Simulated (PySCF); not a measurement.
# Finite-field polarisability of Ne²⁺ (neon, charge +2)

[He] 2s2 2p4, high-spin 3P determinant. Calculation: PySCF 2.14, in dyall-av2z (11s7p2d, 42 functions); no relativity, point nucleus. Frozen: 1s2. Energy changes in a uniform field (μhartree):

```csv
axis,F (au),HF,MP2,CCSD,CCSD(T)
x,0.015,-99.789,-99.697,-99.498,-99.567
x,0.03,-399.155,-398.794,-397.994,-398.274
y,0.017,-96.021,-98.271,-98.775,-98.901
y,0.034,-384.122,-393.125,-395.141,-395.646
```

By symmetry the remaining axis equals x.

(1) Derive α along x at CCSD(T) from the two fields.

(2) And the mean polarisability at each level?

A double-zeta set is small for polarisabilities.

## Answers

(1) With ΔE = −αF²/2 − γF⁴/24, α = −(16 ΔE(F) − ΔE(2F))/(6F²) = 0.8850 bohr³.

(2) The components xx, yy, zz at CCSD(T) are 0.8850, 0.6844, 0.8850, the third axis being equal by symmetry to one of the two computed. Means: HF 0.8128, MP2 0.8175, CCSD 0.8175, CCSD(T) 0.8182 bohr³.
